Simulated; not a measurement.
Born–Oppenheimer molecular dynamics of BFH₆O₂Si (11 atoms, charge 0, multiplicity 1). It starts at the highest image of a converged band. Of that band: Neighbouring images differ by up to 1.8 eV, so the band resolves the path poorly. A vibrational analysis at the climbing image gives one clearly imaginary mode, 568i cm⁻¹: a first-order saddle point.

The calculation used RHF/6-31G* in the program.

```json
{
  "ensemble": "NVE (velocity Verlet)",
  "time step": "0.5 fs",
  "steps asked": "200",
  "starting velocities drawn for": "100 K",
  "seed": "2153"
}
```

Frames 5 fs apart, positions in Å, forces in eV/Å.

Velocities at 20 fs (Å/ps):

```
B -2.23 -0.59 0.32
F 1.38 -0.47 -0.28
O -3.66 1.94 1.40
H 2.80 -4.66 -9.47
O 3.46 -3.20 -1.10
H -6.88 31.83 -1.22
Si -0.21 -0.54 0.07
H 1.53 2.31 -7.09
H 11.20 11.97 -4.34
H 4.09 2.77 12.42
H -5.96 5.98 4.89
```

```xyz
11
Properties=species:S:1:pos:R:3:forces:R:3 time_fs=20 energy_less_start_eV=-0.019 T=116
B -0.287 0.503 -0.334 0.26 0.01 0.21
F 1.640 -0.092 2.355 0.04 0.02 0.10
O 0.851 -0.252 -0.226 0.22 0.41 0.16
H 0.799 -1.127 -0.585 -0.24 -0.06 -0.25
O -1.331 -0.037 -1.029 -0.13 -0.38 0.12
H -2.086 -0.323 -0.529 -0.05 0.36 -0.15
Si -0.241 2.378 0.569 -0.38 0.05 -0.13
H -1.049 2.360 1.822 0.19 -0.06 -0.15
H 1.134 2.804 0.847 0.17 -0.07 0.15
H -0.824 3.448 -0.290 -0.02 -0.28 0.00
H 1.657 -0.157 1.439 -0.06 0.01 -0.07
11
Properties=species:S:1:pos:R:3:forces:R:3 time_fs=25 energy_less_start_eV=-0.088 T=176
B -0.295 0.502 -0.330 0.18 0.32 0.16
F 1.647 -0.094 2.355 0.00 0.04 -0.39
O 0.835 -0.243 -0.220 0.63 0.31 0.09
H 0.787 -1.094 -0.630 -0.18 -0.23 -0.18
O -1.315 -0.056 -1.034 -0.64 -0.46 0.43
H -2.138 -0.122 -0.553 0.18 0.41 -0.50
Si -0.241 2.375 0.568 0.68 0.07 -0.08
H -1.032 2.364 1.797 -0.09 -0.08 0.41
H 1.167 2.836 0.836 -0.50 -0.39 0.03
H -0.819 3.445 -0.248 -0.25 0.06 -0.39
H 1.622 -0.130 1.430 0.00 -0.05 0.42
11
Properties=species:S:1:pos:R:3:forces:R:3 time_fs=30 energy_less_start_eV=-0.249 T=314
B -0.300 0.506 -0.323 -0.14 0.18 -0.11
F 1.655 -0.096 2.355 0.03 0.11 0.49
O 0.828 -0.234 -0.214 0.49 -0.74 -0.63
H 0.738 -1.065 -0.696 0.14 0.53 0.48
O -1.308 -0.081 -1.032 -0.53 0.26 0.84
H -2.163 0.165 -0.686 0.23 0.05 -0.64
Si -0.238 2.374 0.568 -1.01 0.05 0.07
H -1.020 2.349 1.840 0.19 -0.02 -0.19
H 1.121 2.791 0.838 0.55 0.03 0.12
H -0.860 3.436 -0.279 0.05 -0.29 0.03
H 1.585 -0.118 1.446 0.01 -0.16 -0.46
11
Properties=species:S:1:pos:R:3:forces:R:3 time_fs=35 energy_less_start_eV=-0.346 T=398
B -0.307 0.514 -0.318 -0.04 -0.26 -0.21
F 1.662 -0.096 2.356 -0.05 0.08 -0.19
O 0.829 -0.228 -0.213 0.20 0.48 0.11
H 0.713 -1.018 -0.710 0.18 -0.82 -0.22
O -1.310 -0.100 -1.019 -0.80 1.54 0.67
H -2.106 0.446 -0.971 0.66 -0.85 -0.40
Si -0.242 2.372 0.568 -0.22 -0.14 0.19
H -0.977 2.331 1.854 -0.01 0.06 -0.11
H 1.160 2.741 0.858 -0.12 0.04 -0.17
H -0.895 3.374 -0.313 0.11 0.00 0.09
H 1.558 -0.139 1.440 0.10 -0.14 0.22
11
Properties=species:S:1:pos:R:3:forces:R:3 time_fs=40 energy_less_start_eV=-0.304 T=361
B -0.314 0.517 -0.317 0.36 -0.37 0.01
F 1.669 -0.095 2.357 -0.05 0.02 -0.19
O 0.832 -0.223 -0.215 -0.07 -0.57 -0.19
H 0.738 -1.044 -0.705 0.16 0.32 0.34
O -1.321 -0.100 -0.996 -0.31 1.29 -0.43
H -1.929 0.558 -1.342 0.02 -0.76 0.34
Si -0.247 2.369 0.569 0.56 -0.52 -0.02
H -0.939 2.325 1.853 -0.29 0.08 0.27
H 1.183 2.704 0.844 -0.43 0.12 -0.26
H -0.910 3.317 -0.332 -0.03 0.40 -0.06
H 1.547 -0.196 1.447 0.08 -0.03 0.20
11
Properties=species:S:1:pos:R:3:forces:R:3 time_fs=45 energy_less_start_eV=-0.162 T=240
B -0.314 0.512 -0.316 0.45 -0.05 0.14
F 1.675 -0.093 2.357 0.05 0.06 0.45
O 0.835 -0.222 -0.217 0.19 -0.32 0.30
H 0.793 -1.064 -0.661 -0.15 0.12 0.01
O -1.339 -0.080 -0.979 -0.12 0.26 -0.93
H -1.736 0.491 -1.633 -0.32 -0.20 0.57
Si -0.250 2.363 0.570 -0.91 -0.28 -0.12
H -0.952 2.338 1.888 0.09 0.07 -0.35
H 1.137 2.702 0.778 0.58 0.38 0.06
H -0.923 3.335 -0.351 0.18 -0.05 0.32
H 1.552 -0.261 1.468 -0.03 0.01 -0.44
11
Properties=species:S:1:pos:R:3:forces:R:3 time_fs=50 energy_less_start_eV=-0.045 T=139
B -0.305 0.506 -0.313 0.07 0.15 -0.06
F 1.682 -0.092 2.359 -0.06 -0.16 -0.35
O 0.841 -0.224 -0.214 0.30 0.15 0.58
H 0.814 -1.072 -0.624 -0.25 -0.45 -0.36
O -1.358 -0.055 -0.976 0.09 -0.16 -0.67
H -1.606 0.364 -1.795 -0.24 0.06 0.51
Si -0.258 2.354 0.570 0.53 0.24 -0.21
H -0.956 2.367 1.865 0.01 -0.03 0.08
H 1.173 2.772 0.718 -0.44 -0.08 0.10
H -0.905 3.353 -0.312 -0.09 -0.01 0.00
H 1.561 -0.308 1.466 0.07 0.29 0.38
11
Properties=species:S:1:pos:R:3:forces:R:3 time_fs=55 energy_less_start_eV=0.026 T=78
B -0.295 0.503 -0.311 -0.29 0.12 -0.28
F 1.688 -0.092 2.360 0.02 -0.01 0.23
O 0.850 -0.230 -0.206 -0.13 -1.05 -0.26
H 0.781 -1.097 -0.627 -0.03 0.70 0.26
O -1.375 -0.033 -0.980 0.58 -0.29 0.24
H -1.540 0.259 -1.863 -0.19 0.26 -0.06
Si -0.262 2.347 0.569 0.47 0.50 -0.17
H -0.957 2.389 1.857 -0.01 -0.14 0.26
H 1.139 2.832 0.683 -0.15 -0.19 0.20
H -0.907 3.370 -0.272 -0.27 -0.02 -0.25
H 1.578 -0.309 1.477 0.00 0.13 -0.18
11
Properties=species:S:1:pos:R:3:forces:R:3 time_fs=60 energy_less_start_eV=0.055 T=53
B -0.289 0.503 -0.314 -0.13 0.11 -0.19
F 1.695 -0.092 2.363 0.03 0.04 0.31
O 0.858 -0.245 -0.198 -0.68 0.30 -0.01
H 0.737 -1.076 -0.625 0.11 -0.61 -0.24
O -1.385 -0.014 -0.984 0.69 -0.16 0.08
H -1.513 0.202 -1.900 -0.04 0.13 0.24
Si -0.264 2.344 0.566 -0.85 0.69 0.12
H -0.953 2.378 1.893 0.22 -0.18 -0.31
H 1.085 2.855 0.696 0.62 0.05 0.19
H -0.962 3.372 -0.278 0.03 -0.40 0.07
H 1.597 -0.274 1.472 -0.01 0.04 -0.25
11
Properties=species:S:1:pos:R:3:forces:R:3 time_fs=65 energy_less_start_eV=0.030 T=75
B -0.286 0.505 -0.322 0.26 0.06 0.04
F 1.701 -0.092 2.368 -0.02 -0.05 -0.45
O 0.855 -0.260 -0.193 -0.92 -0.22 -0.48
H 0.725 -1.101 -0.631 0.21 0.10 0.19
O -1.384 0.002 -0.985 0.52 -0.25 0.11
H -1.501 0.183 -1.907 -0.04 0.14 0.06
Si -0.270 2.347 0.563 0.62 0.39 0.06
H -0.911 2.328 1.881 -0.14 -0.10 0.19
H 1.129 2.875 0.745 -0.50 -0.22 -0.13
H -1.020 3.299 -0.281 -0.03 0.07 -0.09
H 1.619 -0.219 1.453 0.04 0.08 0.50
11
Properties=species:S:1:pos:R:3:forces:R:3 time_fs=70 energy_less_start_eV=0.020 T=83
B -0.278 0.508 -0.329 0.27 0.00 0.09
F 1.708 -0.092 2.371 0.07 0.09 0.41
O 0.839 -0.278 -0.194 -0.29 -0.25 -0.26
H 0.755 -1.135 -0.613 -0.04 0.31 0.18
O -1.375 0.014 -0.985 0.21 -0.36 0.10
H -1.499 0.200 -1.901 -0.09 0.19 -0.13
Si -0.273 2.353 0.562 -0.02 -0.38 0.15
H -0.894 2.254 1.896 -0.14 0.04 -0.01
H 1.094 2.858 0.770 0.05 0.17 -0.16
H -1.082 3.236 -0.298 0.05 0.27 0.02
H 1.642 -0.157 1.463 -0.06 -0.09 -0.38
11
Properties=species:S:1:pos:R:3:forces:R:3 time_fs=75 energy_less_start_eV=0.038 T=68
B -0.265 0.511 -0.334 -0.10 0.05 -0.04
F 1.715 -0.092 2.375 0.05 0.09 -0.08
O 0.820 -0.295 -0.197 0.56 0.65 0.53
H 0.769 -1.151 -0.578 -0.32 -0.60 -0.34
O -1.363 0.020 -0.985 -0.04 -0.31 -0.46
H -1.515 0.257 -1.893 -0.07 0.15 0.32
Si -0.276 2.356 0.561 -0.70 -0.48 0.08
H -0.906 2.191 1.907 0.04 0.18 -0.34
H 1.068 2.879 0.759 0.33 0.33 -0.06
H -1.128 3.228 -0.307 0.29 0.05 0.31
H 1.656 -0.112 1.457 -0.05 -0.12 0.08
```

Of the whole run (100 fs, mean temperature of the second half 166 K): The conserved energy stayed within 0.054 meV per atom of its start (net change 0.021 meV per atom), so the integration is sound. The kinetic energy rose, since the run started high on the potential surface and went downhill. It ends in pieces (BH5O2Si + FH), so much of that is their flight and rotation, not heat. A run of 0.1 ps of so small a system gives no equilibrium averages. The orbitals stay closed-shell, which can raise the energy where a bond breaks towards radicals; this wasn't checked here.

The run took 5.7 min on 1 thread of Arm Neoverse V1 (shared host), peak memory 0.16 GiB.
